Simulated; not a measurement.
Task: Th II, configuration [Ne] 3s2 3p(1/2: 2, 3/2: 3) 3d10 4s2 4p6 4d10 4f14 5s2 5p6 5d10 6s2 6p6 6d2 7s2 (not the ground configuration). All-electron calculation, Dirac Kohn-Sham, LDA (Slater exchange, Perdew-Wang correlation), spin-unpolarised, spherical densities, finite nucleus; open shells fill j = l - 1/2 first; Fermi nuclear charge, rms radius 5.7848 fm. Program: a radial shooting solver on a logarithmic mesh with Libxc functionals. Some entries of the table are withheld. Estimate them.

| orbital | occ. | eigenvalue (hartree) | <r^2> (bohr^2) | r(max) (bohr) |
|---|---|---|---|---|
| 1s1/2 | 2 | -4032.174 | 0.0002790 | 0.008460 |
| 2s1/2 | 2 | -750.2542 | 0.004121 | 0.05023 |
| 2p1/2 | 2 | -724.1739 | 0.002847 | 0.03600 |
| 2p3/2 | 4 | -597.9812 | 0.004013 | 0.04468 |
| 3s1/2 | 2 | -190.0074 | 0.02654 | 0.1414 |
| 3p1/2 | 2 | -177.9906 | 0.02385 | (1) |
| 3p3/2 | 3 | -148.9315 | 0.02994 | (2) |
| 3d3/2 | 4 | -129.4497 | 0.02249 | 0.1140 |
| 3d5/2 | 6 | -123.4631 | 0.02411 | 0.1186 |
| 4s1/2 | 2 | -48.62722 | 0.1229 | 0.3141 |
| 4p1/2 | 2 | -43.19094 | 0.1225 | 0.3098 |
| 4p3/2 | 4 | -35.59967 | 0.1501 | 0.3434 |
| 4d3/2 | 4 | -26.79161 | 0.1495 | 0.3307 |
| 4d5/2 | 6 | -25.37261 | 0.1584 | 0.3405 |
| 4f5/2 | 6 | -13.82054 | (3) | 0.2884 |
| 4f7/2 | 8 | -13.44596 | (4) | 0.2926 |
| 5s1/2 | 2 | -11.21535 | (5) | 0.6535 |
| 5p1/2 | 2 | -9.10248 | 0.5761 | 0.6725 |
| 5p3/2 | 4 | -7.30993 | 0.7059 | 0.7429 |
| 5d3/2 | 4 | -4.17253 | 0.8936 | 0.8038 |
| 5d5/2 | 6 | -3.90113 | 0.9485 | 0.8271 |
| 6s1/2 | 2 | -2.12479 | 2.466 | 1.378 |
| 6p1/2 | 2 | -1.48702 | 3.032 | 1.494 |
| 6p3/2 | 4 | -1.15962 | 3.842 | 1.669 |
| 6d3/2 | 2 | -0.41588 | 7.754 | 2.171 |
| 7s1/2 | 2 | -0.39719 | 14.19 | 3.214 |
| 6d5/2 | 0 | -0.38772 | 8.403 | 2.254 |

Result: 
(1) 3p1/2 r(max) (bohr): 0.1310
(2) 3p3/2 r(max) (bohr): 0.1482
(3) 4f5/2 <r^2> (bohr^2): 0.1513
(4) 4f7/2 <r^2> (bohr^2): 0.1557
(5) 5s1/2 <r^2> (bohr^2): 0.5300

Time and hardware: the run behind this took 0.2 s on one thread (processor not recorded).
